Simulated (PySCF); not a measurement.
Several molecules and their computed UV-vis stick spectra, shuffled. Level of theory: TDDFT CAM-B3LYP/def2-SVPD, vertical, gas phase, core orbitals frozen in the response, def2 core potentials past Kr in PySCF. Geometries: PBE0-D3(BJ)/def2-SVP; one conformer of each isolated species. Triplets are in the Tamm–Dancoff approximation. Atoms past krypton carry core potentials; spin–orbit coupling is left out.

A. `CC(C)(C)[C]#[Mo]([OH])([OH])[OH]`
B. `[NH2][GeH]([NH2])[F]`
C. `[BiH2][O]CC`
D. `C=Cc1ccccc1CN`
E. `C=C=C=O`

Lowest singlet levels (six at most, fewer where fewer were computed) with oscillator strengths:

1. 247 nm (f 0.054); 236 nm (f 0.228); 216 nm (f 0.076); 198 nm (f 0.292); 196 nm (f 0.147); 189 nm (f 0.147); T1 3.41 eV
2. 265 nm (f 0.000); 242 nm (f 0.095); 203 nm (f 0.026); 201 nm (f 0.007); 197 nm (f 0.112); 195 nm (f 0.100); T1 4.10 eV
3. 182 nm (f 0.047); 174 nm (f 0.064); 159 nm (f 0.004); 155 nm (f 0.021); 153 nm (f 0.042); 149 nm (f 0.076); T1 6.30 eV
4. 673 nm (f 0.000); 219 nm (f 0.145); 204 nm (f 0.006); 173 nm (f 0.008); 165 nm (f 0.000); 151 nm (f 0.049); T1 1.51 eV
5. 337 nm (f 0.000); 307 nm (f 0.002); 304 nm (f 0.000); 287 nm (f 0.022); 255 nm (f 0.013); 246 nm (f 0.015); T1 3.07 eV

Question: Which spectrum belongs to which structure?

Answer: 1 = D, 2 = C, 3 = B, 4 = E, 5 = A.
- A: S1 at 3.67 eV, HOMO→LUMO+1 (51%), HOMO-1→LUMO+2 (29%); for S1 the Löwdin share of molybdenum is 35% in HOMO and 54% in LUMO+1; HOMO -8.02 and LUMO 0.13 eV.
- B: S1 at 6.80 eV, HOMO→LUMO (76%), HOMO→LUMO+1 (13%); Löwdin shares by element: HOMO nitrogen 70%, germanium 11%, hydrogen 5% or more; LUMO germanium 46%, hydrogen 19% or more, nitrogen 9% or more (atoms not listed hold the other 26%); HOMO -9.23 and LUMO 0.97 eV.
- C: S1 at 4.67 eV, HOMO→LUMO (90%); Löwdin shares by element: HOMO oxygen 57%, carbon 13% or more, bismuth 8%, hydrogen 7% or more (atoms not listed hold the other 15%); LUMO bismuth 60%, oxygen 17%, hydrogen 15% or more; HOMO -8.62 and LUMO -0.38 eV.
- D: S1 at 5.02 eV, HOMO→LUMO (35%), HOMO→LUMO+1 (24%), HOMO-1→LUMO (22%); Löwdin shares by element: HOMO carbon 56% or more (atoms not listed hold the other 44%); LUMO carbon 59% or more (atoms not listed hold the other 41%); HOMO -7.90 and LUMO -0.06 eV.
- E: S1 at 1.84 eV, HOMO→LUMO (100%); Löwdin shares by element: HOMO carbon 70%, oxygen 24%; LUMO carbon 73%, oxygen 19%; HOMO -8.11 and LUMO -1.78 eV; point group C2v, 2 of its 6 listed states under f = 0.0005.

Time and hardware: 5 timed runs behind this (TDDFT CAM-B3LYP/def2-SVPD; inputs of 6 to 21 atoms) took 13 s to 17 min of wall time each (median 2 min), on one thread of Intel Xeon Platinum 8375C (where recorded). Some hosts were shared with other jobs, which can slow a run.
